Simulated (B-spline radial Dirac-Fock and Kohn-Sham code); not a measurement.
## Atomic SCF run for Es

ΔSCF core binding energies without Breit or QED terms, calculated with an atomic code on a B-spline grid.

Input (task.json):

```json
{"items": [{"Z": 99, "q": 0, "cfg": [[1, 0, 2], [2, 0, 2], [2, 1, 6], [3, 0, 2], [3, 1, 6], [3, 2, 10], [4, 0, 2], [4, 1, 6], [4, 2, 10], [4, 3, 14], [5, 0, 2], [5, 1, 6], [5, 2, 10], [5, 3, 11], [6, 0, 2], [6, 1, 6], [7, 0, 2]], "A": 252, "rrms": 5.8505, "do": "settings", "holes": ["K", "L3", "M5"],
  "settings": [{"rel": "dirac", "method": "hf", "nuc": "fermi", "radius_factor": 1.0, "rmax": 45.0, "h": 0.3, "order": 5, "points": 10, "c_factor": 1.0, "maxit": 60, "damp": 0.5, "ndamp": 3, "tol": 1e-08}]}]}
```

Command: `python xray2_run.py task.json out`

Ground-state iterations:

```
iter   energy (Ha)        error
   1   -33949.94242615  5.02e+00
   2   -33952.18974125  3.00e-01
   3   -33952.71554909  9.98e-02
   4   -33952.73942639  4.42e-02
   5   -33952.74125418  9.49e-03
   6   -33952.74153051  3.33e-03
   7   -33952.74170427  1.33e-03
   8   -33952.74174078  1.25e-04
   9   -33952.74174194  2.74e-05
  10   -33952.74174202  9.74e-06
  11   -33952.74174202  3.99e-07
```

The ground state converged in 11 iterations, with total energy -33952.74174 Ha, virial ratio 1.78305 and highest orbital energy -5.48 eV. ΔSCF binding energies: K (1s) 139353.0 eV, L3 (2p3/2) 20461.9 eV, M5 (3d5/2) 4382.7 eV.
